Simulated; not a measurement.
Program: an electronic-structure code.

Input file:

```yaml
crystal:
  lattice:
    - [6.32, 0.0, 0.0]
    - [0.0, 6.32, 0.0]
    - [0.0, 0.0, 16.74]
  atoms:
    - { symbol: W, position: [0.25, 0.25, 0.0597372] }
    - { symbol: W, position: [0.75, 0.25, 0.0597372] }
    - { symbol: W, position: [0.25, 0.75, 0.0597372] }
    - { symbol: W, position: [0.75, 0.75, 0.0597372] }
    - { symbol: W, position: [-0.00108892, 0.00305791, 0.14493398] }
    - { symbol: W, position: [0.50126882, -0.00313647, 0.14488992] }
    - { symbol: W, position: [0.00088234, 0.4994353, 0.14331468] }
    - { symbol: W, position: [0.49842715, 0.50039827, 0.14332967] }
    - { symbol: W, position: [0.25830773, 0.24274889, 0.24554457] }
    - { symbol: W, position: [0.74806472, 0.25296257, 0.24359986] }
    - { symbol: W, position: [0.24139014, 0.75565465, 0.24490873] }
    - { symbol: W, position: [0.75170877, 0.74752798, 0.24397025] }
    - { symbol: W, position: [-0.03227435, 0.02406247, 0.33780775] }
    - { symbol: W, position: [0.53790938, -0.02244336, 0.33831075] }
    - { symbol: W, position: [0.02600436, 0.47041991, 0.33009572] }
    - { symbol: W, position: [0.47174918, 0.53132333, 0.33050379] }
    - { symbol: O, position: [0.75274104, 0.99812237, 0.43663919] }
    - { symbol: H, position: [0.7430024, 1.12115032, 0.47116422] }
basis:
  ecutwfc: 420.0
kpoints:
  mp_grid: { grid: [3, 3, 1] }
hamiltonian:
  xc: pbe
  pseudopotentials: { kind: paw, paw: { folder: soft_1 } }
scf:
  occupations: { method: fermi_dirac, width: 0.05 }
  lower_state_search: "off"
  max_iter: 88
neb:
  images: 0
  f_tol: 0.05
  initial_path: idpp
  max_iterations: 8
  constraints: [{ sites: [0, 1, 2, 3] }]
  final_atoms:
    - { symbol: W, position: [0.25, 0.25, 0.0597372] }
    - { symbol: W, position: [0.75, 0.25, 0.0597372] }
    - { symbol: W, position: [0.25, 0.75, 0.0597372] }
    - { symbol: W, position: [0.75, 0.75, 0.0597372] }
    - { symbol: W, position: [0.00126882, -0.00313647, 0.14488992] }
    - { symbol: W, position: [0.49891108, 0.00305791, 0.14493398] }
    - { symbol: W, position: [-0.00157285, 0.50039827, 0.14332967] }
    - { symbol: W, position: [0.50088234, 0.4994353, 0.14331468] }
    - { symbol: W, position: [0.24806472, 0.25296257, 0.24359986] }
    - { symbol: W, position: [0.75830773, 0.24274889, 0.24554457] }
    - { symbol: W, position: [0.25170877, 0.74752798, 0.24397025] }
    - { symbol: W, position: [0.74139014, 0.75565465, 0.24490873] }
    - { symbol: W, position: [0.03790938, -0.02244336, 0.33831075] }
    - { symbol: W, position: [0.46772565, 0.02406247, 0.33780775] }
    - { symbol: W, position: [-0.02825082, 0.53132333, 0.33050379] }
    - { symbol: W, position: [0.52600436, 0.47041991, 0.33009572] }
    - { symbol: O, position: [1.25274104, 0.99812237, 0.43663919] }
    - { symbol: H, position: [1.2430024, 1.12115032, 0.47116422] }
  order_check: true
```

Launched with:

```bash
$ dft run input.yaml --threads 4 --pin off --max-ram 10240MiB --backend cpu --events-out ev --progress --plain --runs-dir out
```

Problem. Does this input run?

Solution. The input was rejected before any iteration.

```
Error: invalid value for `neb.images`: must be ≥ 1; got 0
```

Run time: the PBE path search behind this (18 atoms in its input) lasted 0.02 s of wall time on 4 threads of Arm Neoverse V2. The host was shared with other jobs. The program was a development build.
